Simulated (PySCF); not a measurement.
Highest harmonic wavenumber (cm⁻¹) of eight silicon and germanium compounds: PBE-D3(BJ) beside B3LYP-D3(BJ), computed with PySCF for isolated molecules in the bases named; differences from unrounded values. The eight are the first of their class met in an unordered collection, after screening for sound electronic states; none was chosen by its value. Each level has its own optimised geometry.

```tsv
molecule	basis	B3LYP-D3(BJ)	PBE-D3(BJ)	difference
H5PSi, SMILES [SiH3]P	def2-TZVP	2388	2332	-56
C₂H₄N₂OSi, SMILES O[SiH]1N=CC=N1	def2-SVP	3877	3768	-109
CH₆ClFSi₂, SMILES C[Si@@](F)([SiH3])Cl	def2-SVP	3133	3087	-46
CH₈ClNSi₂, SMILES C[SiH2]N[SiH2]Cl	def2-SVP	3570	3500	-69
C3H8OSi2, SMILES CO[Si@@H]1C=C[SiH2]1	def2-SVP	3135	3071	-65
CH4BrFO2Si, SMILES CO[Si](O)(F)Br	def2-SVP	3878	3767	-111
C3H8FNSi, SMILES [SiH3][C@@H](F)/C=N/C	def2-SVP	3097	3037	-60
CH6GeO4, SMILES C[O][Ge]([OH])([OH])[OH]	def2-SVP	3840	3725	-114
```

PBE-D3(BJ) lies below B3LYP-D3(BJ) in 8 and above it in 0 of the eight; the mean signed difference is -79 and the largest -114 cm⁻¹.
